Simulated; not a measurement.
Neutral livermorium, 116 electrons, occupied as [Rn] 5f12 6d10 7s2 7p6 (a chosen configuration; the ground configuration is not known).

All-electron calculation, scalar-relativistic Kohn-Sham, PBE, spin-unpolarised, spherical densities, point nucleus. Program: a radial shooting solver on a logarithmic mesh with Libxc functionals.

Energy parts (Ry):
| part | energy |
|---|---|
| total | -103794.6040 |
| kinetic | 146775.6950 |
| electron-nucleus | -285128.6283 |
| Hartree | 36024.3864 |
| exchange-correlation | -1466.0571 |

Orbitals (lengths in bohr, moments of r in powers of bohr; r(90%) holds 90 % of the orbital's charge):
orbital  occ.  eigenvalue (Ry)      <r^2>  r(90%)   <1/r>
1s          2        -15778.35  0.0001203  0.0174   215.9
2s          2        -3278.106   0.001745  0.0605   50.54
2p          6        -2361.725   0.001945  0.0654   32.96
3s          2        -887.7264    0.01152   0.148   17.59
3p          6        -645.2945    0.01457   0.168   12.92
3d         10        -515.6147    0.01255   0.160   11.53
4s          2        -260.4814    0.05149   0.305   7.605
4p          6        -182.4788    0.06799   0.352   5.903
4d         10        -133.2262    0.07350   0.372   5.256
4f         14        -88.94167    0.06576   0.362   4.883
5s          2        -72.17638     0.1955   0.587   3.605
5p          6        -45.96963     0.2705   0.693   2.854
5d         10        -27.65951     0.3409   0.787   2.453
5f         12        -11.03403     0.4535   0.932   2.057
6s          2        -15.69340     0.7517    1.15   1.703
6p          6         -7.98850      1.164    1.44   1.304
6d         10         -2.63989      1.968    1.91  0.9861
7s          2         -1.98710      3.721    2.60  0.7146
7p          6         -0.51792      8.506    4.03  0.4626

The highest occupied level is 7p at -7.047 eV. Summed over all electrons, <r^2> = 99.92 bohr^2, which gives a Langevin (diamagnetic) susceptibility term of -79.1 x 10^-6 cm^3/mol.

Cost: the calculation behind this needed 0.28 s (wall time) on one thread (processor not recorded).
